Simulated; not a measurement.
`C[CH2][Al]([OH])[F]` + H–F → `C[CH2][Al]([F])[F]` + H₂O at 298.15 K and 1 bar (ligand exchange at the Al–O bond).

Isolated molecules relaxed with PBE0-D4/def2-TZVP; ΔE leaves out vibrations. CBS: MP2 limit from def2 TZ/QZ plus the TZ coupled-cluster correction, frozen cores. This one scheme is used for every species. One conformer a species, not always the lowest.

```tsv
species	CCSD(T)/CBS energy (Eh)	H − E (kJ/mol)	S (J/(mol·K))
`C[CH2][Al]([OH])[F]`	-496.85081	235.4	359.6
H–F	-100.39570	33.5	173.6
`C[CH2][Al]([F])[F]`	-520.88510	204.5	353.7
H₂O	-76.37941	66.4	188.7
```

H − E and S are ideal-gas, rigid-rotor, harmonic terms from PBE0-D4/def2-TZVP, for one conformer and one mirror image of each species. 1 Eh = 2625.50 kJ/mol, R = 8.31446 J/(mol·K).

Task: By hand: ΔE, ΔH, ΔS and ΔG.

Result: ΔE = (-520.88510) + (-76.37941) − (-496.85081) − (-100.39570) = -0.01800 Eh = -47.3 kJ/mol. Δ(H − E) = 204.5 + 66.4 − 235.4 − 33.5 = 2.0, so ΔH = -45.3 kJ/mol. ΔS = 353.7 + 188.7 − 359.6 − 173.6 = 9.2 J/(mol·K). ΔG = -45.3 − 298.15 × (9.2)/1000 = -48.0 kJ/mol.

Task: By hand: the equilibrium constant, and the temperature at which ΔG would vanish if ΔH and ΔS stayed fixed.

Result: log₁₀ K = −ΔG/(RT ln 10) = 8.4. ΔH and −TΔS have one sign here, so there is no such temperature.

The number of gas molecules stays the same, so ΔS is small and ΔH decides. A doubt of 5 kJ/mol in ΔE shifts log₁₀ K by 0.9 here. Other conformers and mirror images would add mixing entropy, several J/(mol·K) or more a flexible species. Modes under 60 cm⁻¹, often nearly free rotors, make the harmonic entropy too high. These are equilibria of isolated gas molecules and say nothing of rates. Largest T1 diagnostic: 0.012 (customary marks: 0.02 for closed shells, 0.045 for open ones).

ΔS is within the doubt of such terms, so its sign, and with it that verdict, could turn.

Wall times of runs on species here (2 to 11 atoms): PBE0-D4/def2-TZVP relaxation (4 runs), 0.76 to 32 s each; PBE0-D4/def2-TZVP vibrational analysis (4 runs), 0.8 s to 1.8 min each. They ran on 2 to 4 threads of Arm Neoverse V2 (where recorded). Some hosts were shared, and the program was a development build.
